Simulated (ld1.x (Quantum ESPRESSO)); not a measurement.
# Building the RRKJ potential for barium (PBEsol, scalar-relativistic).

Input for ld1.x (Quantum ESPRESSO) 7.5:

```
&input
   title='Ba', zed=56., rel=1, dft='PBESOL', iswitch=3,
   config='[Xe] 5d0 6s2 6p0',
   nld=3, rlderiv=4.55, eminld=-4.0, emaxld=5.0, deld=0.02
 /
 &inputp
   pseudotype=2, tm=.false., rho0=0.01, lloc=-1, rcloc=3.80,
   nlcc=.true.,
   file_pseudopw='Ba.UPF', file_wfcaegen='ae.wfc', file_wfcncgen='nc.wfc', file_beta='beta', file_chi='chi'
 /
3
5S  1  0   2.00   0.00  2.05  2.05  0.0
5P  2  1   6.00   0.00  2.20  2.20  0.0
5D  3  2   0.00   0.00  4.20  4.20  0.0
 &test
   configts(1)='5s2 5p6 5d0 6s2 6p0'
 /
```

Command:

```bash
ld1.x < Ba.in > Ba.out
```

The program printed (shortened: banner, matrices, multipoles, cross overlaps and the repeated all-electron block are left out):

```
Program LD1 v.7.5
     --------------------------- All-electron run ----------------------------

     Ba
     scalar relativistic calculation

     atomic number is 56.00
     dft =PBESOL   lsd =0 sic =0 latt =0  beta=0.20 tr2=1.0E-14
     Exchange-correlation= PBESOL
                           (   1   4  10   8   0   0   0)
     mesh =1251 r(mesh) =  99.44933 a.u. xmin = -7.00 dx = 0.01250
     1 Ry =  13.60569312 eV, c = 137.03599908

     n l     nl                  e(Ry)          e(Ha)          e(eV)
     1 0     1S 1( 2.00)     -2737.2946     -1368.6473    -37242.7898
     2 0     2S 1( 2.00)      -432.6795      -216.3397     -5886.9044
     2 1     2P 1( 6.00)      -388.0417      -194.0208     -5279.5762
     3 0     3S 1( 2.00)       -91.3165       -45.6583     -1242.4245
     3 1     3P 1( 6.00)       -77.0084       -38.5042     -1047.7523
     4 0     4S 1( 2.00)       -17.9031        -8.9516      -243.5845
     4 1     4P 1( 6.00)       -13.2869        -6.6435      -180.7778
     3 2     3D 1(10.00)       -56.2159       -28.1079      -764.8561
     5 0     5S 1( 2.00)        -2.4771        -1.2386       -33.7033
     5 1     5P 1( 6.00)        -1.3775        -0.6887       -18.7413
     4 2     4D 1(10.00)        -6.5862        -3.2931       -89.6093
     5 2     5D 1( 0.00)        -0.1491        -0.0745        -2.0282
     6 0     6S 1( 2.00)        -0.2386        -0.1193        -3.2466
     6 1     6P 1( 0.00)        -0.0904        -0.0452        -1.2294

     final scf error:  1.0E-14 reached in  25 iterations

     Etot =  -16264.727133 Ry,   -8132.363567 Ha, -221292.886106 eV

     Ekin =   17169.493435 Ry,    8584.746717 Ha,  233602.858751 eV
     Encl =  -39362.846359 Ry,  -19681.423179 Ha, -535558.808002 eV
     Eh   =    6317.105718 Ry,    3158.552859 Ha,   85948.601827 eV
     Exc  =    -388.479928 Ry,    -194.239964 Ha,   -5285.538681 eV

     normalization and overlap integrals

     s(1S/1S) =  1.000000  <r> =   0.0256  <r2> =    0.0009  r(max) =   0.0164
     s(2S/2S) =  1.000000  <r> =   0.1098  <r2> =    0.0142  r(max) =   0.0930
     s(2P/2P) =  1.000000  <r> =   0.0962  <r2> =    0.0113  r(max) =   0.0742
     s(3S/3S) =  1.000000  <r> =   0.2921  <r2> =    0.0975  r(max) =   0.2657
     s(3P/3P) =  1.000000  <r> =   0.2901  <r2> =    0.0975  r(max) =   0.2591
     s(4S/4S) =  1.000000  <r> =   0.6741  <r2> =    0.5127  r(max) =   0.6217
     s(4P/4P) =  1.000000  <r> =   0.7158  <r2> =    0.5827  r(max) =   0.6535
     s(3D/3D) =  1.000000  <r> =   0.2667  <r2> =    0.0839  r(max) =   0.2148
     s(5S/5S) =  1.000000  <r> =   1.6374  <r2> =    3.0154  r(max) =   1.4728
     s(5P/5P) =  1.000000  <r> =   1.9200  <r2> =    4.1879  r(max) =   1.6689
     s(4D/4D) =  1.000000  <r> =   0.8007  <r2> =    0.7451  r(max) =   0.6957
     s(5D/5D) =  1.000000  <r> =   3.5499  <r2> =   15.4255  r(max) =   2.4897
     s(6S/6S) =  1.000000  <r> =   4.7654  <r2> =   25.6518  r(max) =   4.1564
     s(6P/6P) =  1.000000  <r> =   6.3770  <r2> =   46.3946  r(max) =   5.4040

     ------------------------ End of All-electron run ------------------------

     --------------------- Generating NC pseudopotential ---------------------

      Generating local potential from pseudized AE potential:
      Matching radius rcloc =   3.8000

      Local pseudo, rcloc= 3.761 Estimated cut-off energy=     1.68 Ry

      Computing core charge for nlcc:

       r > 1.19 : true rho core
       r < 1.19 : rho core = a sin(br)/r    a=  12.82  b=   2.27

      Integrated core pseudo-charge :  10.48

      Wfc   5S  rcut= 2.064  Estimated cut-off energy=       12.06 Ry
      Using 4 Bessel functions for this wfc, rho(0) = 0.010
      This function has    0 nodes for 0 < r <    2.064

      Wfc   5P  rcut= 2.225  Estimated cut-off energy=       36.20 Ry
      This function has    0 nodes for 0 < r <    2.225

      Wfc   5D  rcut= 4.156  Estimated cut-off energy=       13.53 Ry
      This function has    0 nodes for 0 < r <    4.156

     ------------------- End of pseudopotential generation -------------------

     Computing logarithmic derivative in   4.56500
     Message from routine compute phi:
     negative determinant

      ld=  -0.161722 f2ae  0.061272 faenor  0.592689
     Computing logarithmic derivative in   4.56500
     Computing the partial wave expansion
     R is outside the sphere for l=    0 j= 0.00
     R is outside the sphere for l=    1 j= 0.00
     R is outside the sphere for l=    2 j= 0.00

     ---------------------- Testing the pseudopotential ----------------------

     Ba
     scalar relativistic calculation

     atomic number is 56.00   valence charge is 10.00
     dft =PBESOL   lsd =0 sic =0 latt =0  beta=0.20 tr2=1.0E-14
     mesh =1251 r(mesh) =  99.44933 xmin = -7.00 dx = 0.01250

     n l     nl             e AE (Ry)        e PS (Ry)    De AE-PS (Ry)
     1 0     5S   1( 2.00)       -2.47715       -2.47715       -0.00000
     2 1     5P   1( 6.00)       -1.37746       -1.37746       -0.00000
     3 2     5D   1( 0.00)       -0.14907       -0.14907        0.00000
     2 0     6S   1( 2.00)       -0.23862       -0.21850       -0.02012  !
     3 1     6P   1( 0.00)       -0.09036       -0.08366       -0.00669  !

     eps = 2.2E-16  iter =  3

     Etot =  -16264.727133 Ry,   -8132.363567 Ha, -221292.886106 eV
     Etotps =   -65.017790 Ry,     -32.508895 Ha,    -884.612104 eV

     Ekin =      12.184808 Ry,       6.092404 Ha,     165.782757 eV
     Encl =     -81.844130 Ry,     -40.922065 Ha,   -1113.546123 eV
     Ehrt =      38.992444 Ry,      19.496222 Ha,     530.519223 eV
     Ecxc =     -22.801802 Ry,     -11.400901 Ha,    -310.234325 eV
     (Ecc =     -13.958113 Ry,      -6.979056 Ha,    -189.909796 eV)
     Epseu=     -11.549109 Ry,      -5.774555 Ha,    -157.133636 eV

     ---------------------- End of pseudopotential test ----------------------
```

The potential misses its own reference levels by up to 0.3 eV. ld1.x takes every shell without a wave as core, so the model core holds the 6s electrons as well and exchange and correlation see them twice. This cancels in the reference configuration, but the file is broken for other ones, and its errors say nothing about a proper core correction.

Generation and configuration tests took about 2.1 s on one core of a shared server CPU.
